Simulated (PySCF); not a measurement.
Species: PF2Br.
Bonds: F1–P2, P2–F3, P2–Br4.

A GFN2-xTB structure was refined with PBE0-D3(BJ)/def2-SVP geometry optimisation, gas phase (PySCF 2.14.0). Its GFN2-xTB values:

| coordinate | GFN2-xTB |
| --- | --- |
| F1–P2 | 1.606 Å |
| P2–Br4 | 2.206 Å |
| F1–P2–F3 | 93.2° |
| F1–P2–Br4 | 97.8° |

Problem. How do these coordinates change at the PBE0-D3(BJ)/def2-SVP level?

Solution. 
```
coordinate  PBE0-D3(BJ)/def2-SVP (Å or °)  change
    P2–Br4                          2.228  +0.022
     F1–P2                          1.600  -0.006
  F1–P2–F3                           97.2    +4.0
 F1–P2–Br4                           98.9    +1.1
```

The energy falls by 0.033 eV over 6 energy and gradient evaluations, the largest force component goes from 0.0147 to 2.5e-04 Eh/bohr, and the atoms move by 0.034 Å rms after alignment. The bond that changes most is P2–Br4 (ends: three-coordinate phosphorus; bromine bonded to P), which lengthens by 0.022 Å. Bonds longer at the end by more than 0.005 Å: 1 of 3; shorter: 2. Rotational constants go from 7410, 2169, 1884 to 7265, 2134, 1826 MHz.

The run used 78 basis functions and 41 SCF cycles in all. Time: 11 s of wall time; peak memory 0.37 GiB. Hardware: one thread, Arm Neoverse V2 (aarch64), shared host with 96 logical CPUs at a one-minute load of 69.

Not checked by PBE0-D3(BJ)/def2-SVP frequencies.
